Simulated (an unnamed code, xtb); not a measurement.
PBE against PBE0 for [H5O4Si]+ (SMILES O[Si](O)(O)[OH2+]), multiplicity 1. Each level is taken at its own relaxed geometries (xtb for GFN2-xTB; the unnamed code for the rest; where no basis is named, def2-TZVP; DFT functionals carry a dispersion term only where D3 is named).

The structure compared is the lowest at PBE0 among those that both levels reach and that pass the checks made (modes over 15 cm⁻¹, clear bonding, no singlet with degenerate open orbitals and, where defined, T1 under 0.022 for singlets or 0.03 for open shells and <S²> within 0.1 of the pure value). Its geometry at PBE:

```xyz
10

O      0.4535    -0.2390     1.6643
Si     0.3288    -0.0748     0.0719
O      0.3165    -1.3673    -0.8889
O      1.0328     1.2632    -0.4745
O     -1.4573     0.2731    -0.1886
H      0.3117    -1.0822     2.1263
H      1.0695    -1.6230    -1.4467
H      1.6621     1.7697     0.0663
H     -1.8552     1.1225     0.0945
H     -1.8622    -0.0421    -1.0244
```
Charge +1, spin multiplicity 1.

```
quantity                                                                                                                        GFN2-xTB    PBE  PBE0
------------------------------------------------------------------------------------------------------------------------------  --------  -----  ----
lost O–Si, Si–O, O–H; formed O–O, Si–H, O–O (bonds: 4 H–O, 1 H–Si, 2 O–O, 2 O–Si) (C1) above O[Si](O)(O)[OH2+] (C1) (kcal/mol)         -  238.9   ___
mean O–H bond (Å)                                                                                                                  0.961  0.975   ___
shortest O–Si bond (Å)                                                                                                             1.584  1.606   ___
longest O–Si bond (Å)                                                                                                              1.840  1.838   ___
highest mode (cm⁻¹)                                                                                                                 3646   3756   ___
harmonic zero-point energy (kcal/mol)                                                                                              40.27  42.00   ___
```

### Question
Estimate the withheld PBE0 values from the levels shown.

### Answer

- lost O–Si, Si–O, O–H; formed O–O, Si–H, O–O (bonds: 4 H–O, 1 H–Si, 2 O–O, 2 O–Si) (C1) above O[Si](O)(O)[OH2+] (C1) (kcal/mol), PBE0: 256.0
- mean O–H bond (Å), PBE0: 0.964
- shortest O–Si bond (Å), PBE0: 1.589
- longest O–Si bond (Å), PBE0: 1.808
- highest mode (cm⁻¹), PBE0: 3908
- harmonic zero-point energy (kcal/mol), PBE0: 43.50

PBE − PBE0: lost O–Si, Si–O, O–H; formed O–O, Si–H, O–O (bonds: 4 H–O, 1 H–Si, 2 O–O, 2 O–Si) (C1) above O[Si](O)(O)[OH2+] (C1) (kcal/mol) -17.1; mean O–H bond (Å) +0.011; shortest O–Si bond (Å) +0.017; longest O–Si bond (Å) +0.031; highest mode (cm⁻¹) -152; harmonic zero-point energy (kcal/mol) -1.50.

A dash: that level gave no like point that passes the checks.

Energy differences are electronic, without zero-point terms. The ab initio and DFT runs are restricted. Only some starts were tried; other isomers or loose complexes may lie lower. Modes are matched by rank, not by symmetry. 

PBE0 is itself an approximate functional, so these are differences between two approximations. Differences are taken before rounding.
Bonds are judged by distance (1.2 times the sum of covalent radii, 1.32 for bridging hydrogen, 1.5 where pieces are held stiffly; atoms across a flat four-ring of two O, N, S or halogen bridges, and doubly bridged s-block atoms, are not joined).
